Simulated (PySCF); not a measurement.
Intended: C$_{4}$H$_{5}$, charge -1, singlet, geometry from GFN2-xTB (in this run its highest filled SCF level lies above zero, so its values depend strongly on the basis, on diffuse functions most of all), TPSS/6-31G (PySCF).

Here is a job for PySCF.
```python
from pyscf import gto, scf, dft

mol = gto.Mole()
mol.atom = '''
    C    -0.02689703    0.01898413    2.00101260
    C    -0.00904766   -0.04049079    0.66114669
    C     0.00789498   -0.42450959   -0.53346907
    C     0.02444904    0.23607485   -1.86598431
    H    -0.95631018    0.02398960    2.57125672
    H     0.88696065    0.03044252    2.59575182
    H    -0.01375398    1.34661131   -1.85047335
    H     0.93433358   -0.04072948   -2.41968026
    H    -0.82962597   -0.10066542   -2.47309051
'''
mol.basis = '6-31g'
mol.charge = -1
mol.verbose = 4
mol.build()

mf = dft.RKS(mol)
mf.xc = ',tpss'
mf.kernel()
```

It wrote (shortened):

```
PySCF version 2.14.0

[INPUT] verbose = 4
[INPUT] num. atoms = 9
[INPUT] num. electrons = 30
[INPUT] charge = -1
[INPUT] spin (= nelec alpha-beta = 2S) = 0
[INPUT] symmetry False subgroup None
[INPUT] Mole.unit = angstrom
[INPUT] Symbol           X                Y                Z      unit          X                Y                Z       unit  Magmom
[INPUT]  1 C     -0.026897030000   0.018984130000   2.001012600000 AA   -0.050828020264   0.035874806413   3.781365785804 Bohr   0.0
[INPUT]  2 C     -0.009047660000  -0.040490790000   0.661146690000 AA   -0.017097599468  -0.076516503667   1.249386172263 Bohr   0.0
[INPUT]  3 C      0.007894980000  -0.424509590000  -0.533469070000 AA    0.014919349959  -0.802206862351  -1.008110438226 Bohr   0.0
[INPUT]  4 C      0.024449040000   0.236074850000  -1.865984310000 AA    0.046201989609   0.446116811398  -3.526199298636 Bohr   0.0
[INPUT]  5 H     -0.956310180000   0.023989600000   2.571256720000 AA   -1.807164330334   0.045333773838   4.858970996747 Bohr   0.0
[INPUT]  6 H      0.886960650000   0.030442520000   2.595751820000 AA    1.676112711766   0.057528025342   4.905260027141 Bohr   0.0
[INPUT]  7 H     -0.013753980000   1.346611310000  -1.850473350000 AA   -0.025991255323   2.544726572142  -3.496887832306 Bohr   0.0
[INPUT]  8 H      0.934333580000  -0.040729480000  -2.419680260000 AA    1.765634575184  -0.076967562396  -4.572533000416 Bohr   0.0
[INPUT]  9 H     -0.829625970000  -0.100665420000  -2.473090510000 AA   -1.567765869127  -0.190230074014  -4.673463745161 Bohr   0.0

nuclear repulsion = 94.2415964740286
number of shells = 30
number of NR pGTOs = 108
number of NR cGTOs = 46
basis = 6-31g
ecp = {}

******** <class 'pyscf.dft.rks.RKS'> ********
method = RKS
initial guess = minao
damping factor = 0
level_shift factor = 0
DIIS = <class 'pyscf.scf.diis.CDIIS'>
diis_start_cycle = 1
diis_space = 8
diis_damp = 0
SCF conv_tol = 1e-09
SCF conv_tol_grad = None
SCF max_cycles = 50
direct_scf = True
direct_scf_tol = 1e-13
XC library pyscf.dft.libxc version 7.1.2
    S. Lehtola, C. Steigemann, M. J. T. Oliveira, and M. A. L. Marques,  SoftwareX 7, 1–5 (2018)
XC functionals = ,tpss
    J. Tao, J. P. Perdew, V. N. Staroverov, and G. E. Scuseria,  Phys. Rev. Lett. 91, 146401 (2003)
    J. P. Perdew, J. Tao, V. N. Staroverov, and G. E. Scuseria,  J. Chem. Phys. 120, 6898 (2004)
radial grids:
    Treutler-Ahlrichs [JCP 102, 346 (1995); DOI:10.1063/1.469408] (M4) radial grids

becke partition: Becke, JCP 88, 2547 (1988); DOI:10.1063/1.454033
pruning grids: <function nwchem_prune>
grids dens level: 3
symmetrized grids: False
atomic radii adjust function: <function treutler_atomic_radii_adjust>
small_rho_cutoff = 0
Set gradient conv threshold to 3.16228e-05
Initial guess from minao.
tot grids = 105512
init E= -133.145633873839
  HOMO = 0.200560290224262  LUMO = 0.324395615902512  gap/eV = 3.36973
cycle= 1 E= -132.797168064623  delta_E= 0.348  |g|= 0.805  |ddm|= 4.34
  HOMO = 0.300702922321951  LUMO = 0.397184793594142  gap/eV = 2.62541
cycle= 2 E= -132.478481234335  delta_E= 0.319  |g|= 1.38  |ddm|= 2.73
  HOMO = 0.38522681571107  LUMO = 0.454655761589628  gap/eV = 1.88926
cycle= 3 E= -132.95810792739  delta_E= -0.48  |g|= 0.145  |ddm|= 2.38
  HOMO = 0.384063141033372  LUMO = 0.463941285573485  gap/eV = 2.17360
cycle= 4 E= -132.955868662521  delta_E= 0.00224  |g|= 0.17  |ddm|= 0.867
  HOMO = 0.380626428031574  LUMO = 0.460582835912768  gap/eV = 2.17572
cycle= 5 E= -132.964885262075  delta_E= -0.00902  |g|= 0.0279  |ddm|= 0.384
  HOMO = 0.379743148879977  LUMO = 0.460412639501332  gap/eV = 2.19513
cycle= 6 E= -132.965053708367  delta_E= -0.000168  |g|= 0.0122  |ddm|= 0.108
  HOMO = 0.380685161691741  LUMO = 0.459915770747886  gap/eV = 2.15597
cycle= 7 E= -132.965100170249  delta_E= -4.65e-05  |g|= 0.00244  |ddm|= 0.06
  HOMO = 0.380678154072051  LUMO = 0.460010915366263  gap/eV = 2.15875
cycle= 8 E= -132.965102268713  delta_E= -2.1e-06  |g|= 0.000727  |ddm|= 0.0091
  HOMO = 0.38059714907588  LUMO = 0.460040909681687  gap/eV = 2.16177
cycle= 9 E= -132.965102394717  delta_E= -1.26e-07  |g|= 0.000283  |ddm|= 0.00386
  HOMO = 0.380606633969123  LUMO = 0.460024226420289  gap/eV = 2.16106
cycle= 10 E= -132.96510242639  delta_E= -3.17e-08  |g|= 3.2e-05  |ddm|= 0.00151
  HOMO = 0.380607575522064  LUMO = 0.460026170229991  gap/eV = 2.16109
cycle= 11 E= -132.965102426888  delta_E= -4.98e-10  |g|= 1.34e-05  |ddm|= 0.000212
  HOMO = 0.380607696531503  LUMO = 0.460025301357233  gap/eV = 2.16106
Extra cycle  E= -132.96510242618  delta_E= 7.08e-10  |g|= 4.76e-05  |ddm|= 0.000188
converged SCF energy = -132.96510242618
```

**Question.** What went wrong, and how is it mended?

**Answer.** A comma was put ahead of the name, which keeps the correlation part alone. The run ends without an error, but with the wrong result: -132.96510 Eh against -155.31170 Eh for the correct input (22.35 Eh). Signs: functional in use ,tpss in place of tpss. Mend: 'tpss'.
```diff
 mf = dft.RKS(mol)
-mf.xc = ',tpss'
+mf.xc = 'tpss'
 mf.kernel()
```
